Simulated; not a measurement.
A set of 12 reactions (ligand exchange), with CCSD(T)/CBS values in kJ/mol:

```
                                                                     reaction      ΔE
            `[SiH3]C#[C][GeH3]` + `C=C(N)O` → `C=C(N)[O][GeH3]` + `C#C[SiH3]`    -3.9
                                      `B[SiH2]B` + `C=N` → `B[SiH2]N=C` + BH₃   -41.0
                        `FC#[C][GeH3]` + `OC(O)O` → `OC(O)[O][GeH3]` + `C#CF`    -3.7
                        `C#CO[SiH3]` + `N=C(O)F` → `O/C(F)=N/[SiH3]` + `C#CO`    41.0
`O[SiH](Br)[O][AlH2]` + `O=CN[SiH3]` → `O=C[N]([AlH2])[SiH3]` + `O[SiH](O)Br`    73.1
                                              `C#CBCO` + H–F → `OCBF` + `C#C`   -83.6
                                    `CC[Se]BF` + H₂Se → `FB[SeH]` + `CC[SeH]`     6.9
           `FC1(F)O[CH]1[AlH2]` + `NC(O)=S` → `NC(=S)[O][AlH2]` + `FC1(F)CO1`  -108.5
               `[GeH3][Te][GeH3]` + `CC#CS` → `CC#C[S][GeH3]` + `[GeH3][TeH]`    22.0
             `C[SiH](N)[SiH2]N` + `N[SiH2]S` → `N[SiH2]S[SiH2]N` + `C[SiH2]N`   -92.5
                     `C[SiH2]B[NH][AlH2]` + HBr → `C[SiH2]Br` + `B[NH][AlH2]`  -132.0
                                  `FB(F)O[SiH3]` + H₂S → `FB(S)O[SiH3]` + H–F    76.7
```

Computed with an electronic-structure code on PBE0-D4/def2-TZVP structures; ΔE is electronic, products minus reactants. CBS: MP2 limit from def2 TZ/QZ plus the TZ coupled-cluster correction, frozen cores. This one scheme is used for every species. DFT in def2-TZVPP. B3LYP here is the variant with VWN-RPA as its local correlation; programs differ in this. Elements past krypton have def2 core potentials. For Br, Ge, Se, Te outer-core shells are correlated without core-valence functions, which leaves a few kJ/mol of doubt a bond. Scalar relativity is left out up to krypton. One conformer a species, not always the lowest.

Give the mean, mean absolute and largest difference (level minus CCSD(T)/CBS, kJ/mol) for: PBE-D4, r2SCAN-D4, B3LYP-D4, ωB97X-V, ωB97M-V, B2PLYP, HF/def2-TZVPP, MP2/def2-TZVPP, SCS-MP2/def2-TZVPP, CCSD/def2-TZVPP, CCSD(T)/def2-TZVPP, HF/def2-QZVPP, HF/CBS(def2), MP2/CBS(def2). (Estimate.)

Computed: 
| level | mean | mean absolute | largest |
| --- | --- | --- | --- |
| PBE-D4 | 3.8 | 8.0 | 17.3 |
| r2SCAN-D4 | 1.1 | 2.5 | 6.5 |
| B3LYP-D4 | -0.1 | 3.4 | 5.6 |
| ωB97X-V | -0.3 | 3.2 | -8.1 |
| ωB97M-V | -1.2 | 3.0 | -6.9 |
| B2PLYP | -0.7 | 3.5 | 9.7 |
| HF/def2-TZVPP | -3.0 | 12.9 | 32.9 |
| MP2/def2-TZVPP | -2.2 | 3.1 | -10.6 |
| SCS-MP2/def2-TZVPP | -2.3 | 4.1 | -12.1 |
| CCSD/def2-TZVPP | 0.4 | 3.2 | 10.3 |
| CCSD(T)/def2-TZVPP | 0.4 | 2.2 | 5.7 |
| HF/def2-QZVPP | -3.2 | 13.6 | 33.8 |
| HF/CBS(def2) | -3.2 | 13.7 | 34.0 |
| MP2/CBS(def2) | -2.6 | 4.6 | -11.8 |

The largest T1 diagnostic in the set is 0.017, for `NC(=S)[O][AlH2]` (customary mark 0.02).

CCSD(T)/CBS is a level of theory with its own doubt, and the functionals carry their triple-zeta basis error, so these figures describe this set and don't rank the functionals.

Wall-clock times of runs on species here (2 to 15 atoms): PBE-D4/def2-TZVPP single point (47 runs), 0.2 to 5.5 s each on 2 to 4 threads, plus one NVIDIA H100 GPU for 2 of the runs; B3LYP-D4/def2-TZVPP single point (47 runs), 0.25 to 7 s each on 2 to 4 threads, plus one NVIDIA H100 GPU for 2 of the runs; B97M-V/def2-TZVPP single point (36 runs), 0.45 to 15 s each on 2 to 4 threads; wB97M-V/def2-TZVPP single point (47 runs), 0.55 to 17 s each on 2 to 4 threads, plus one NVIDIA H100 GPU for 2 of the runs; PBE0-D4/def2-TZVP relaxation (47 runs), 0.6 s to 2.5 min each on 2 to 4 threads, plus one NVIDIA H100 GPU for 2 of the runs; PBE0-D4/def2-TZVP vibrational analysis (35 runs), 1.2 s to 3 min each on 2 to 4 threads. They ran on various AMD EPYC, Arm Neoverse and Intel Xeon processors (where recorded). Some hosts and some GPUs were shared, so the times are rough. The program was a development build.
